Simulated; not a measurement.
Consider the redistribution: `C[SiH]1NCS1` + `C[O][GaH][OH]` → `O[SiH]1NCS1` + `C[O][GaH][CH3]`.

Isolated molecules relaxed with PBE0-D4/def2-TZVP; ΔE leaves out vibrations. CBS: MP2 limit from def2 TZ/QZ plus the TZ coupled-cluster correction, frozen cores. Functionals use def2-TZVPP. B3LYP here is the variant with VWN-RPA as its local correlation; programs differ in this. For Ga outer-core shells are correlated without core-valence functions, which leaves a few kJ/mol of doubt a bond. Scalar relativity is left out up to krypton. One conformer a species, not always the lowest.

```
   level  ΔE (kcal/mol)
B3LYP-D4          -11.4
    PBE0          -11.3
```

Task: What does CCSD(T)/CBS give? (Best estimate.)

Result: the program gave: -11.7 kcal/mol. The listed levels differ from it by 0.3, 0.4 kcal/mol.

Largest T1 diagnostic among the species: 0.015.

CCSD(T)/CBS has its own doubt, a few kJ/mol and more with outer-core shells, so smaller differences from it don't rank the levels.

Wall times of runs on species here: PBE0-D4/def2-TZVP vibrational analysis (2 runs), 2.4 min each. They ran on 2 to 4 threads of AMD EPYC 7R13 (where recorded), plus one NVIDIA H100 GPU for one of the runs. Some shared hosts and GPUs; development build.
